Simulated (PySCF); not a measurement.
**Exercise with solution: chemical shift, span and skew from a shielding tensor**

C₆H₆O, SMILES C1=C(OC1)CC#C. Atoms are numbered in the order given.

```xyz
13

C      2.7910     0.9826    -0.3258
C      1.9675     0.1309    -0.0797
C      0.9691    -0.8992     0.2180
C     -0.4344    -0.3897     0.2161
C     -1.4829    -0.2646     1.0504
C     -2.2202     0.3452    -0.1191
O     -1.0061     0.1477    -0.9217
H      3.5188     1.7400    -0.5468
H      1.0513    -1.7110    -0.5282
H      1.1694    -1.3495     1.2039
H     -1.7025    -0.4860     2.0904
H     -3.0607    -0.2237    -0.5478
H     -2.4689     1.4168    -0.0581
```
Charge 0, spin multiplicity 1.

Geometry: B3LYP-D3(BJ)/def2-SVP. This is a generated structure with no PubChem entry under its InChIKey; it may be hypothetical. One conformer was computed; it need not be the lowest.

GIAO shieldings from PBE/pcSseg-1 in PySCF, non-relativistic, no solvent. The symmetric part of the tensor of C1 has the principal values 33.1, 36.9, 254.3 ppm. The same nucleus in TMS has σ = 182.0 ppm at this level (PySCF, at its B3LYP-D3(BJ)/def2-TZVP geometry).

Work out the isotropic shielding, the ¹³C shift against TMS, the span and the skew.


σ(iso) = (σ11 + σ22 + σ33)/3 = 108.1 ppm. δ = σ(ref) − σ(iso) = 182.0 − (108.1) = 73.9 ppm.
Span Ω = σ33 − σ11 = 221.2 ppm. Skew κ = 3(σ(iso) − σ22)/Ω = 0.97. Tumbling in solution averages the tensor to δ; in a static solid the shielding alone would spread this spin-1/2 line over Ω.
